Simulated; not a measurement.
Cost against result

Saddle point of C2H7BO2, singlet (C₂H₇BO₂ ([CH3][O][B]([CH3])[OH]) → CH₃BO ([CH3][B][O]) + CH₄O ([CH3][OH]); bonds formed: O2–H5; bonds broken: B1–O2, O4–H5), PBE0-D4/def2-TZVP structure:

B1  (-0.919, 0.404, 0.210)
O2  (-0.059, 0.145, -1.088)
C3  (1.362, 0.065, -1.039)
O4  (-1.432, 1.539, -0.109)
H5  (-0.557, 1.151, -1.147)
C6  (-0.899, -0.651, 1.352)
H7  (1.641, -0.882, -0.577)
H8  (1.749, 0.096, -2.056)
H9  (1.781, 0.893, -0.459)
H10  (0.107, -0.769, 1.768)
H11  (-1.207, -1.633, 0.983)
H12  (-1.567, -0.358, 2.162)
(Å)

Barriers are electronic and count from the start structure reached by relaxing down the imaginary mode.

Basis: as named in each row; cores frozen in the correlated methods. B3LYP uses VWN-RPA correlation. Extrapolation: Hartree–Fock as exp(−7.88 √X), correlation as X^−2.97.

Times are rough, for one single point on 4 threads of a shared host (Arm Neoverse V1).

The estimate by CCSD(T) at an estimated basis limit (MP2 extrapolated from triple and quadruple zeta, plus CCSD(T) − MP2 in triple zeta) is 2.214 eV.

```json
{"method": "HF", "basis": "STO-3G", "time (s)": "under 1", "barrier (eV)": "3.239", "method less estimate": "1.025"}
{"method": "PBE-D4", "basis": "STO-3G", "time (s)": "under 1", "barrier (eV)": "1.618", "method less estimate": "-0.597"}
{"method": "SPW92", "basis": "def2-SVP", "time (s)": "under 1", "barrier (eV)": "1.843", "method less estimate": "-0.371"}
{"method": "B3LYP-D4", "basis": "6-31G", "time (s)": "1", "barrier (eV)": "2.171", "method less estimate": "-0.043"}
{"method": "PBE-D4", "basis": "def2-SVP", "time (s)": "1", "barrier (eV)": "1.909", "method less estimate": "-0.306"}
{"method": "SPW92", "basis": "def2-TZVPP", "time (s)": "2", "barrier (eV)": "1.881", "method less estimate": "-0.334"}
{"method": "PBE-D4", "basis": "def2-TZVPP", "time (s)": "3", "barrier (eV)": "1.941", "method less estimate": "-0.273"}
{"method": "BLYP-D4", "basis": "def2-TZVPP", "time (s)": "3", "barrier (eV)": "2.006", "method less estimate": "-0.208"}
{"method": "PBE0-D4", "basis": "def2-SVP", "time (s)": "3", "barrier (eV)": "2.132", "method less estimate": "-0.082"}
{"method": "B3LYP-D4", "basis": "def2-TZVPP", "time (s)": "3", "barrier (eV)": "2.172", "method less estimate": "-0.042"}
{"method": "BHLYP-D4", "basis": "def2-TZVPP", "time (s)": "3", "barrier (eV)": "2.412", "method less estimate": "0.198"}
{"method": "r2SCAN-D4", "basis": "def2-TZVPP", "time (s)": "4", "barrier (eV)": "2.107", "method less estimate": "-0.107"}
{"method": "CAM-B3LYP-D4", "basis": "def2-TZVPP", "time (s)": "4", "barrier (eV)": "2.216", "method less estimate": "0.002"}
{"method": "PBE0-D4", "basis": "def2-TZVPP", "time (s)": "5", "barrier (eV)": "2.153", "method less estimate": "-0.061"}
{"method": "wB97M-V", "basis": "def2-SVP", "time (s)": "7", "barrier (eV)": "2.156", "method less estimate": "-0.059"}
{"method": "r2SCAN0-D4", "basis": "def2-TZVPP", "time (s)": "7", "barrier (eV)": "2.250", "method less estimate": "0.036"}
{"method": "PBE-QIDH", "basis": "def2-TZVPP", "time (s)": "8", "barrier (eV)": "2.232", "method less estimate": "0.018"}
{"method": "B2PLYP", "basis": "def2-TZVPP", "time (s)": "8", "barrier (eV)": "2.163", "method less estimate": "-0.051"}
{"method": "wB97X-V", "basis": "def2-TZVPP", "time (s)": "9", "barrier (eV)": "2.214", "method less estimate": "-0.001"}
{"method": "RPA on PBE", "basis": "def2-TZVPP", "time (s)": "9", "barrier (eV)": "2.141", "method less estimate": "-0.074"}
{"method": "CCSD(T)", "basis": "def2-SVP", "time (s)": "10", "barrier (eV)": "2.208", "method less estimate": "-0.007"}
{"method": "B97M-V", "basis": "def2-TZVPP", "time (s)": "10", "barrier (eV)": "2.265", "method less estimate": "0.051"}
{"method": "wB97M-V", "basis": "def2-TZVPP", "time (s)": "10", "barrier (eV)": "2.184", "method less estimate": "-0.030"}
{"method": "MP2", "basis": "def2-QZVPP", "time (s)": "46", "barrier (eV)": "2.133", "method less estimate": "-0.081"}
{"method": "CCSD(T)", "basis": "def2-TZVPP", "time (s)": "190", "barrier (eV)": "2.197", "method less estimate": "-0.017"}
```

All methods are single points on the PBE0-D4 structures.

T1 diagnostic: at most 0.015.

Labels in which every atom is bracketed show which atoms are joined, not bond orders.
